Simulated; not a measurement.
Reactions of CH6GeOS, SMILES `C[O][GeH2][SH]`.

Isolated molecules relaxed with PBE0-D4/def2-TZVP; ΔE leaves out vibrations. CCSD(T)/CBS adds triple-zeta CCSD(T) − MP2 to the extrapolated MP2 energy (def2 sets, frozen cores). This one scheme is used for every species, atoms too. Functionals use def2-TZVPP. Open shells (•) are unrestricted, without spin–orbit coupling. Spin–orbit coupling would lower the free atoms: a little for C, O, S; clearly for Ge. def2 core potentials past Kr. Bonds to Br, Ge, Se, Sn are less sure, by a few kJ/mol each and by 10 to 20 or more in all where they break to atoms, as the def2 sets lack core-valence functions. Scalar relativity is left out up to krypton. One conformer a species, not always the lowest.

| reaction | CCSD(T)/CBS(def2) (kJ/mol) |
| --- | --- |
| `C[O][GeH2][SH]` → `C[O][GeH]` + H₂S | 153 |
| `C[O][GeH2][SH]` + PH₃ → `[PH2][GeH2][SH]` + CH₃OH | ? |
| `C[O][GeH2][SH]` + H₂ → `[SH][GeH3]` + CH₃OH | 19 |
| `C[O][GeH2][SH]` → `[SH][GeH2]`• + `C[O]`• | ? |
| `C[O][GeH2][SH]` + H–F → `[F][GeH2][SH]` + CH₃OH | -21 |
| `C[O][GeH2][SH]` → `[CH2]` (triplet) + `[OH][GeH2][SH]` | 381 |
| `C[O][GeH2][SH]` → `[SH][GeH3]` + `C=O` | 144 |
| `C[O][GeH2][SH]` + H₂Se → `C[O][GeH2][SeH]` + H₂S | ? |
| `C[O][GeH2][SH]` → C• + Ge• + 6 H• + O• + S• | 3292 |
| `C[O][GeH2][SH]` + `[OH][Sn][Br]` → `C[O][Sn][Br]` + `[OH][GeH2][SH]` | -10 |

Fill in the missing values. (An estimate is asked.)

The program gave: `C[O][GeH2][SH]` + PH₃ → `[PH2][GeH2][SH]` + CH₃OH: +8.5 kJ/mol; `C[O][GeH2][SH]` → `[SH][GeH2]`• + `C[O]`•: +406.7 kJ/mol; `C[O][GeH2][SH]` + H₂Se → `C[O][GeH2][SeH]` + H₂S: -12.2 kJ/mol.

Largest T1 diagnostic: 0.019, for `C[O]`•.

Wall-clock times of runs on species here (2 to 10 atoms): PBE0-D4/def2-TZVPP single point (19 runs), 0.05 to 7 s each; PBE0-D4/def2-TZVP vibrational analysis (17 runs), 0.15 s to 2.4 min each. They ran on 2 to 4 threads of various AMD EPYC and Arm Neoverse processors (where recorded). Some hosts were shared, so the times are rough. The program was a development build.
